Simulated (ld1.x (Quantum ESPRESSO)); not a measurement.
Results of a calculation; reference values are marked as such.
# Pseudopotentials across the periodic table

Generated with ld1.x 7.5 (TM, RRKJ, ultrasoft, PAW), atompaw 4.2 or ONCVPSP 4.0.1. The cutoff is in Ry: for ld1.x and atompaw files where the sum of valence levels is converged to 10 mRy in a Bessel basis, for ONCV files where the hardest occupied wave has 1 mHa per electron of residual kinetic energy. The error is the largest all-electron minus pseudo excitation energy over each file’s own four to seven test configurations (ionisations up to +4, promotions, holes and added fractions of an electron), all of which were solved. The labels leave out finer settings (local radius, basis sizes, second energies), which also bear on the numbers. Spin-polarised tests are not counted. The rows are a selection from randomly drawn settings: files with unsolved tests, undetermined cutoffs or missed reference levels are left out.

A true bound ghost makes a file unfit for plane-wave use even where its test errors are small: the radial tests pick states by their node count and pass the ghost by.

```csv
element,potential,cutoff (Ry),largest error (meV),bound ghosts
Se,"TM, PBE, scalar-relativistic, rc 1.50/1.20/1.55 (spd), local p, core correction no, reference 4s2 4p3",90,+41,"s, d"
Se,"TM, PBE, scalar-relativistic, rc 1.40/1.25/1.05 (spd), local d, core correction yes, reference 4s2 4p1",50,+42,"s, p"
Cs,"TM, LDA (PZ), fully relativistic, rc 3.92/4.60/3.92 (spd), local s, core correction yes, reference 5d0 6s0.75 6p0",6,-7.6,none
Ba,"TM, LDA (PZ), scalar-relativistic, rc 4.15/4.10/2.90 (spd), local s, core correction no, reference 5d0 6s2 6p0",6,+276,none
Au,"TM, PBE, scalar-relativistic, rc 2.50/2.55/1.40 (spd), local p, core correction no, reference 5d10 6s0.75 6p0.25",55,-1245,none
Pb,"TM, Wu–Cohen, fully relativistic, rc 1.80/1.90 (sp), local smoothed, core correction yes, reference 6s2 6p2",30,-668,"s, p1/2, p3/2, d"
```

(1) Fill in the row for Fe: TM, PBE, non-relativistic, rc 2.20/2.40/1.75 (spd), local p, core correction no, reference 3d6 4s1.5 4p0.5.

(2) Fill in the row for At: ultrasoft, LDA (PZ), scalar-relativistic, rc 1.75/2.15/1.25 (spd), local smoothed, core correction yes, reference 5d10 6s2 6p5.

(3) Fill in the row for Ru: TM, PBE, scalar-relativistic, rc 1.10/1.65/1.30 (spd), local smoothed, core correction no, reference 4s2 4p6 4d7 5s0 5p0.

## Answers

(1) cutoff 90 Ry, largest error -278 meV, bound ghosts: s.

(2) cutoff 80 Ry, largest error -69 meV, bound ghosts: s, p.

(3) cutoff 110 Ry, largest error +682 meV, bound ghosts: none.

Cost: 9 timed runs behind this took 1.2 to 2.7 s of wall time each (median 2 s), on one thread (processor not recorded).
